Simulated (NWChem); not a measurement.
System: BH2OCl2F; SMILES of its parts FB(Cl)Cl.O

NWChem input:

```
start job
memory heap 200 mb stack 900 mb global 1100 mb
geometry units angstroms noautosym nocenter noautoz
  B      0.211647     0.034637     0.183883
  F      1.019277    -0.003523     1.268706
  Cl    -0.655582     1.583440    -0.077990
  Cl    -0.763304    -1.489536    -0.079946
  O      1.332064    -0.081768    -1.066288
  H      1.209956    -0.975227    -1.430964
  H      2.213677    -0.045841    -0.661338
end
basis spherical
  * library 6-31g*
end
dft
  xc hfexch
  iterations 150
end
property
  efieldgrad
end
task dft property
```

NWChem printed, in part:

```
             Northwest Computational Chemistry Package (NWChem) 7.3.0
             --------------------------------------------------------

                             Geometry "geometry" -> ""
                             -------------------------

 Output coordinates in angstroms (scale by  1.889725989 to convert to a.u.)

  No.       Tag          Charge          X              Y              Z
 ---- ---------------- ---------- -------------- -------------- --------------
    1 B                    5.0000     0.21164700     0.03463700     0.18388300
    2 F                    9.0000     1.01927700    -0.00352300     1.26870600
    3 Cl                  17.0000    -0.65558200     1.58344000    -0.07799000
    4 Cl                  17.0000    -0.76330400    -1.48953600    -0.07994600
    5 O                    8.0000     1.33206400    -0.08176800    -1.06628800
    6 H                    1.0000     1.20995600    -0.97522700    -1.43096400
    7 H                    1.0000     2.21367700    -0.04584100    -0.66133800

 Effective nuclear repulsion energy (a.u.)     285.6107724206

  xc_inp: hfexch multiplicative factor not found.
                              NWChem Property Module
                              ----------------------

  itol2e modified to match energy
  convergence criterion.

                                 NWChem DFT Module
                                 -----------------

 Summary of "ao basis" -> "ao basis" (spherical)
 ------------------------------------------------------------------------------
       Tag                 Description            Shells   Functions and Types
 ---------------- ------------------------------  ------  ---------------------
 B                           6-31g*                  6       14   3s2p1d
 F                           6-31g*                  6       14   3s2p1d
 Cl                          6-31g*                  8       18   4s3p1d
 O                           6-31g*                  6       14   3s2p1d
 H                           6-31g*                  2        2   2s

  itol2e modified to match energy
  convergence criterion.

            General Information
            -------------------
          SCF calculation type: DFT
          Wavefunction type:  closed shell.
          No. of atoms     :     7
          No. of electrons :    58
           Alpha electrons :    29
            Beta electrons :    29
          Charge           :     0
          Spin multiplicity:     1
          Use of symmetry is: off; symmetry adaption is: off
          Maximum number of iterations: 150
          AO basis - number of functions:    82
                     number of shells:    38
          Convergence on energy requested:  1.00D-07
          Convergence on density requested:  1.00D-05
          Convergence on gradient requested:  5.00D-04

              XC Information
              --------------
                     Hartree-Fock (Exact) Exchange  1.000

      Superposition of Atomic Density Guess
      -------------------------------------

 Sum of atomic energies:       -1118.55040326

      Non-variational initial energy
      ------------------------------

 Total energy =   -1119.948584
 1-e energy   =   -2115.125892
 2-e energy   =     709.566535
 HOMO         =      -0.411284
 LUMO         =       0.108723

   convergence    iter        energy       DeltaE   RMS-Dens  Diis-err
 ---------------- ----- ----------------- --------- --------- ---------
 d= 0,ls=0.0,diis     1  -1119.1572788863 -1.40D+03  9.39D-03  6.56D-01
 d= 0,ls=0.0,diis     2  -1119.2293410494 -7.21D-02  2.80D-03  1.57D-01
 d= 0,ls=0.0,diis     3  -1119.2448193402 -1.55D-02  8.15D-04  4.85D-03
 d= 0,ls=0.0,diis     4  -1119.2456230432 -8.04D-04  2.82D-04  3.34D-04
 d= 0,ls=0.0,diis     5  -1119.2456849725 -6.19D-05  9.54D-05  3.64D-05
  Resetting Diis
 d= 0,ls=0.0,diis     6  -1119.2456920345 -7.06D-06  4.27D-05  2.49D-06
 d= 0,ls=0.0,diis     7  -1119.2456928287 -7.94D-07  6.36D-06  1.62D-07
 d= 0,ls=0.0,diis     8  -1119.2456928646 -3.58D-08  2.27D-06  4.43D-08

[...]

          -----------------------
          Electric field gradient
          -----------------------

 1 a.u. = 0.324123 10**(16) esu/cm**3  ( or statvolts/cm**2 ) = 0.97174 10**(22) v/m**2

 ------------------------------------------------------------
   Atom      X         Y         Z
 ------------------------------------------------------------
    1 B    0.39995   0.06545   0.34749
 ------------------------------------------------------------

 Electric field gradient in molecular frame (a.u.)
         XX             YY             ZZ             XY             XZ             YZ
 ------------------------------------------------------------------------------------------
       -0.025247       0.102495      -0.077248      -0.012429       0.144577      -0.014260

 Principal components (a.u.) and orientation
 of principal axis w.r.t. absolute frame                      Asymmetry parameter eta
 --------------------------------------------------------------------------------------
       -0.198174       0.118082       0.080092                       0.191701

       -0.640968      -0.486300       0.593862
        0.009903       0.768390       0.639905
        0.767504      -0.416040       0.487698

 ------------------------------------------------------------
   Atom      X         Y         Z
 ------------------------------------------------------------
    2 F    1.92615  -0.00666   2.39751
 ------------------------------------------------------------

 Electric field gradient in molecular frame (a.u.)
         XX             YY             ZZ             XY             XZ             YZ
 ------------------------------------------------------------------------------------------
       -0.194274       0.961754      -0.767479       0.032829      -1.123181       0.067896

 Principal components (a.u.) and orientation
 of principal axis w.r.t. absolute frame                      Asymmetry parameter eta
 --------------------------------------------------------------------------------------
       -1.642136       0.964706       0.677430                       0.174940

        0.613097      -0.025947       0.789581
       -0.028316       0.998097       0.054785
        0.789500       0.055946      -0.611196

 ------------------------------------------------------------
   Atom      X         Y         Z
 ------------------------------------------------------------
    3 Cl  -1.23887   2.99227  -0.14738
 ------------------------------------------------------------

 Electric field gradient in molecular frame (a.u.)
         XX             YY             ZZ             XY             XZ             YZ
 ------------------------------------------------------------------------------------------
        0.399014      -1.445048       1.046035       1.390953      -0.133549       0.413346

 Principal components (a.u.) and orientation
 of principal axis w.r.t. absolute frame                      Asymmetry parameter eta
 --------------------------------------------------------------------------------------
       -2.247301       1.203976       1.043325                       0.071486

       -0.466474       0.668169      -0.579613
        0.875114       0.443998      -0.192460
       -0.128752       0.597005       0.791838

 ------------------------------------------------------------
   Atom      X         Y         Z
 ------------------------------------------------------------
    4 Cl  -1.44244  -2.81481  -0.15108
 ------------------------------------------------------------

 Electric field gradient in molecular frame (a.u.)
         XX             YY             ZZ             XY             XZ             YZ
 ------------------------------------------------------------------------------------------
        0.274418      -1.203245       0.928828      -1.362146      -0.082904      -0.460154

 Principal components (a.u.) and orientation
 of principal axis w.r.t. absolute frame                      Asymmetry parameter eta
 --------------------------------------------------------------------------------------
       -2.077961       1.207881       0.870080                       0.162564

        0.499654       0.644525      -0.578735
        0.854090      -0.478005       0.205039
        0.144485       0.596740       0.789320

 ------------------------------------------------------------
   Atom      X         Y         Z
 ------------------------------------------------------------
    5 O    2.51724  -0.15452  -2.01499
 ------------------------------------------------------------

 Electric field gradient in molecular frame (a.u.)
         XX             YY             ZZ             XY             XZ             YZ
 ------------------------------------------------------------------------------------------
       -0.693539      -0.019717       0.713257      -0.221666      -0.451826      -1.106666

 Principal components (a.u.) and orientation
 of principal axis w.r.t. absolute frame                      Asymmetry parameter eta
 --------------------------------------------------------------------------------------
        1.538575      -1.213860      -0.324715                       0.577902

       -0.109396       0.663240       0.740369
       -0.565153       0.571231      -0.595229
        0.817701       0.483537      -0.312342

 ------------------------------------------------------------
   Atom      X         Y         Z
 ------------------------------------------------------------
    6 H    2.28649  -1.84291  -2.70413
 ------------------------------------------------------------

 Electric field gradient in molecular frame (a.u.)
         XX             YY             ZZ             XY             XZ             YZ
 ------------------------------------------------------------------------------------------
        0.177965      -0.314934       0.136969      -0.062078      -0.027973      -0.227749

[...]
```

Level: Hartree-Fock/6-31G* (spherical d). Geometry: optimised at PBE0/def2-SVP. NWChem prints the field gradient with the sign opposite to the second derivative of the potential.
